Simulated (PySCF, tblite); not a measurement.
Isomers of C6H9FN (doublet state). Computed with GFN2-xTB (tblite): harmonic, unscaled wavenumbers at the GFN2-xTB geometry, gas phase. The method is semi-empirical: single wavenumbers can be off by several per cent or more. One conformer each. Open shells enter through the occupations alone, without spin polarisation, and single modes of such species can be off by tens of per cent.

Electronic energies: B3LYP/pcH-1 single points on the GFN2-xTB geometries (PySCF, gas phase).

```csv
SMILES,"electronic energy, lowest = 0 (kcal/mol)"
CC/N=C1/C[CH][C@H]1F,18.4
C[C@@H]1CC=C(F)[C@@H]1[NH],2.4
[CH2]C[C@@H]1C=NC[C@@H]1F,0.0
```

Q: How do GFN2-xTB zero-point energies change the relative energies?

A: 
```json
{"SMILES": "[CH2]C[C@@H]1C=NC[C@@H]1F", "ZPE (kcal/mol)": "84.8", "of it from modes above 1550 cm⁻¹": "41.1", "electronic (kcal/mol)": "0.0", "with ZPE, lowest = 0 (kcal/mol)": "0.0", "lowest mode (cm⁻¹)": "46", "rings": "1"}
{"SMILES": "C[C@@H]1CC=C(F)[C@@H]1[NH]", "ZPE (kcal/mol)": "85.3", "of it from modes above 1550 cm⁻¹": "41.3", "electronic (kcal/mol)": "2.4", "with ZPE, lowest = 0 (kcal/mol)": "2.9", "lowest mode (cm⁻¹)": "64", "rings": "1"}
{"SMILES": "CC/N=C1/C[CH][C@H]1F", "ZPE (kcal/mol)": "84.4", "of it from modes above 1550 cm⁻¹": "41.0", "electronic (kcal/mol)": "18.4", "with ZPE, lowest = 0 (kcal/mol)": "18.0", "lowest mode (cm⁻¹)": "39", "rings": "1"}
```

The zero-point energies span 0.9 kcal/mol, from `CC/N=C1/C[CH][C@H]1F` to `C[C@@H]1CC=C(F)[C@@H]1[NH]`. The order is unchanged.

Q: And how do the electronic energies of GFN2-xTB itself compare?

A: `[CH2]C[C@@H]1C=NC[C@@H]1F` 0.0; `C[C@@H]1CC=C(F)[C@@H]1[NH]` 5.3; `CC/N=C1/C[CH][C@H]1F` 12.1 kcal/mol, lowest = 0. Against the energies above, taken from the same isomer `[CH2]C[C@@H]1C=NC[C@@H]1F`, the largest difference is 6.3 kcal/mol.

Q: What do entropy and thermal enthalpy add at 298.15 K and 1 bar (rigid rotor, harmonic oscillator, one conformer each)?

A: 
```json
{"SMILES": "[CH2]C[C@@H]1C=NC[C@@H]1F", "point group": "C1", "symmetry number": "1", "S (cal/(mol K))": "92.5", "H − H(0) (kcal/mol)": "5.93", "ZPE + H − H(0) − TS (kcal/mol)": "63.1"}
{"SMILES": "C[C@@H]1CC=C(F)[C@@H]1[NH]", "point group": "C1", "symmetry number": "1", "S (cal/(mol K))": "89.3", "H − H(0) (kcal/mol)": "5.77", "ZPE + H − H(0) − TS (kcal/mol)": "64.4"}
{"SMILES": "CC/N=C1/C[CH][C@H]1F", "point group": "C1", "symmetry number": "1", "S (cal/(mol K))": "94.8", "H − H(0) (kcal/mol)": "6.18", "ZPE + H − H(0) − TS (kcal/mol)": "62.3"}
```

S holds R ln(2S + 1) for the spin.

Wall times with 17 atoms in the input: PySCF (3 runs), 90 s to 3.1 min each. They ran on one thread of various AMD EPYC, Arm Neoverse and Intel Xeon processors. The times give a sense of scale. The hosts were shared with other jobs.
